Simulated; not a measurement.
A set of 12 reactions (group exchange), with CCSD(T)/CBS values in kJ/mol:

```tsv
reaction	ΔE
`CB(C)CCl` + `B/C(C)=C/Cl` → `BB(C)CCl` + `CC(C)=CCl`	78.9
`[F][Ga]([Cl])[GeH3]` + `O[SiH2]S` → `O[SiH](S)[GeH3]` + `[F][GaH][Cl]`	42.3
`[SiH3][S][SnH3]` + `C=CF` → `C=C(F)[SiH3]` + `[SH][SnH3]`	71.4
`[BH2][SbH][CH3]` + `[SiH3]CS` → `[BH2][SbH][SiH3]` + `CCS`	-36.4
`CC(C)(C)[NH][Zr]([F])([F])[F]` + `[GeH3][TeH]` → `[CH3][GeH2][TeH]` + `CC(C)[NH][Zr]([F])([F])[F]`	-22.7
`B[CH2][AlH][CH3]` + `CBr` → `BCCBr` + `[CH3][AlH2]`	79.8
`C[BH][SnH2][GaH2]` + `CCO` → `CBCO` + `[CH3][SnH2][GaH2]`	-15.8
`[OH][Ga]([OH])[SeH]` + `[F][AlH2]` → `[F][AlH][SeH]` + `[OH][GaH][OH]`	-28.2
`CB(N)Br` + `[SiH3]Cl` → `CB(N)[SiH2]Cl` + HBr	100.3
`[CH3][Mo]([F])(=[S])=[S]` + `C/N=C(/O)Cl` → `[OH][Mo]([F])(=[S])=[S]` + `C/N=C(/C)Cl`	-104.9
`BBCCCl` + SiH₄ → `BB[SiH3]` + `CCCl`	3.6
`CCCCCCC` + `C=O` → `CCCC=O` + `CCCC`	-36.6
```

Computed with an electronic-structure code on PBE0-D4/def2-TZVP structures; ΔE is electronic, products minus reactants. CCSD(T)/CBS adds triple-zeta CCSD(T) − MP2 to the extrapolated MP2 energy (def2 sets, frozen cores). This one scheme is used for every species. Double bonds are as drawn, so ΔE can hold a change between cis and trans. Functionals use def2-TZVPP. B3LYP here is the variant with VWN-RPA as its local correlation; programs differ in this. def2 core potentials past Kr. For Br, Ga, Ge, Mo, Sb, Se, Sn, Te, Zr outer-core shells are correlated without core-valence functions, which leaves a few kJ/mol of doubt a bond. Scalar relativity is left out up to krypton. One conformer a species, not always the lowest.

**Question.** Give the mean, mean absolute and largest difference (level minus CCSD(T)/CBS, kJ/mol) for: PBE-D4, r2SCAN-D4, PBE0-D4, B3LYP-D4, ωB97X-V, B2PLYP, PBE, PBE0, B3LYP, MP2/def2-TZVPP, SCS-MP2/def2-TZVPP, HF/def2-QZVPP, MP2/def2-QZVPP, CCSD/CBS(def2). (An estimate is asked.)

**Answer.** The calculation gave: 
```
             level  mean  mean absolute  largest
            PBE-D4  -3.6            5.1    -13.5
         r2SCAN-D4  -2.3            4.0    -10.5
           PBE0-D4  -2.2            3.7     -8.7
          B3LYP-D4  -1.8            2.9     -6.0
           ωB97X-V  -2.0            2.8     -6.5
            B2PLYP  -0.9            3.2     -6.8
               PBE  -4.2            5.8    -11.0
              PBE0  -2.8            4.2     -9.6
             B3LYP  -2.7            4.4    -10.0
    MP2/def2-TZVPP   2.5            3.1      9.3
SCS-MP2/def2-TZVPP   1.9            3.1      7.3
     HF/def2-QZVPP   0.2            6.5     15.6
    MP2/def2-QZVPP   2.0            3.2      9.0
    CCSD/CBS(def2)   0.0            1.5      5.4
```

The largest T1 diagnostic in the set is 0.025, for `[CH3][Mo]([F])(=[S])=[S]` (customary mark 0.02).

CCSD(T)/CBS is a level of theory with its own doubt, and the functionals carry their triple-zeta basis error, so these figures describe this set and don't rank the functionals.

Wall times of runs on species here (2 to 23 atoms): PBE-D4/def2-TZVPP single point (48 runs), 0.4 to 13 s each on 2 to 5 threads, plus one NVIDIA H100 GPU for 4 of the runs; r2SCAN-D4/def2-TZVPP single point (48 runs), 0.75 to 15 s each on 2 to 5 threads, plus one NVIDIA H100 GPU for 4 of the runs; wB97X-V/def2-TZVPP single point (48 runs), 0.85 to 15 s each on 2 to 5 threads, plus one NVIDIA H100 GPU for 4 of the runs; CCSD(T)/def2-QZVPP single point (6 runs), 4.2 s to 6.2 min each on 2 to 4 threads; PBE0-D4/def2-TZVP relaxation (48 runs), 1.4 s to 3.3 min each on 2 to 5 threads, plus one NVIDIA H100 GPU for 5 of the runs; PBE0-D4/def2-TZVP vibrational analysis (37 runs), 3 s to 4.2 min each on 2 to 4 threads, plus one NVIDIA H100 GPU for 2 of the runs. They ran on various AMD EPYC, Arm Neoverse and Intel Xeon processors (where recorded). Some hosts and some GPUs were shared with other jobs. The program was a development build.
